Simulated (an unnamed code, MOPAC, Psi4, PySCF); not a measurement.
Donor–acceptor adduct: BFH2 (SMILES BF) (first 4 atoms) with H2O (SMILES O); geometry from B3LYP-D3(BJ)/def2-TZVP, rigid monomers moved along the line of their centres of mass till B1···O5 is 3.16 Å.
(charge 0, multiplicity 1):
```xyz
7

B     -0.3208     0.5431     1.3224
F     -0.5859    -0.6921     0.7760
H      0.7139     1.0478     0.9814
H     -1.2811     1.2327     1.5314
O      0.4890     0.2491     4.3593
H      1.2338    -0.3683     4.3332
H     -0.2590    -0.2288     4.7449
```

| level | interaction energy (meV) | minus CCSD(T)/CBS(aug-cc-pVDZ, aug-cc-pVTZ) | cost |
|---|---|---|---|
| PM3 | -36.8 | 115.6 | - |
| PM6 | -65.9 | 86.5 | - |
| HF/3-21G (no counterpoise) | -305.6 | -153.2 | - |
| HF/6-31G* | -155.8 | -3.4 | - |
| HF/aug-cc-pVTZ | -132.7 | 19.7 | - |
| PBE-D4/def2-TZVPPD | -165.1 | -12.7 | ×1 |
| BP86/6-31G* (no counterpoise) | -205.6 | -53.2 | - |
| r2SCAN/def2-TZVPPD | -160.1 | -7.7 | ×1 |
| r2SCAN-D3(BJ)/def2-TZVPPD | -167.6 | -15.2 | ×1 |
| B3LYP/6-31G* (no counterpoise) | -215.9 | -63.5 | - |
| B3LYP/def2-TZVPPD | -126.4 | 26.0 | ×1 |
| B3LYP-D3(BJ)/def2-TZVPPD | -153.4 | -1.0 | ×1 |
| B3LYP-D4/def2-TZVPPD | -154.3 | -1.9 | ×1 |
| PBE0/def2-TZVPPD | -142.1 | 10.3 | ×1 |
| wB97M-V/def2-TZVPPD | -154.4 | -2.0 | ×3 |
| MP2/6-31G* (no counterpoise) | -221.6 | -69.2 | - |
| SCS-MP2/aug-cc-pVDZ | -141.4 | 11.0 | - |
| CCSD/aug-cc-pVTZ | -146.8 | 5.6 | - |
| CCSD(T)/CBS(aug-cc-pVDZ, aug-cc-pVTZ) | -152.4 | 0.0 | ×300* |
| SAPT0/jun-cc-pV(D+d)Z | -161.2 | -8.8 | - |

 The comparison column counts from a level with limits of its own.

The rows run from -305.6 (HF/3-21G (no counterpoise)) to -36.8 meV (PM3). The dispersion term adds -7.5 in r2SCAN-D3(BJ), -27.0 in B3LYP-D3(BJ), -27.9 in B3LYP-D4. The 4 functionals in def2-TZVPPD without D3 or D4 span 33.7, from r2SCAN to B3LYP.

Interaction energies are E(AB) − E(A) − E(B) at the monomers' geometry in the complex; basis-set methods are counterpoise corrected. Rows marked so take none.

Cores are frozen in the correlated methods. CBS(a, b) extrapolates the correlation energy as X⁻³ and adds the Hartree–Fock energy of set b. Rows in 3-21G, 6-31G* carry no dispersion term and start afresh at each structure (6-31G* with six Cartesian d functions). MP2/6-31G* freezes PySCF's default core. The state that PM3, PM6 reach isn't checked.

Programs: unnamed code (Gaussian basis) for Hartree–Fock, density functionals and correlated methods; MOPAC for PM3, PM6 (differences of heats of formation); Psi4 for SAPT; PySCF for 3-21G rows, 6-31G* rows, the dispersion terms.

Costs are rough ratios of core time to PBE/def2-TZVPPD (about 4 s over the structures, on one shared machine); a dash marks a level with no comparable run of its own. A star marks coupled-cluster runs past 200 virtual orbitals, where the program's memory plan changes under this machine's limit, so their costs aren't comparable with smaller runs.

The unnamed code is an electronic-structure program.
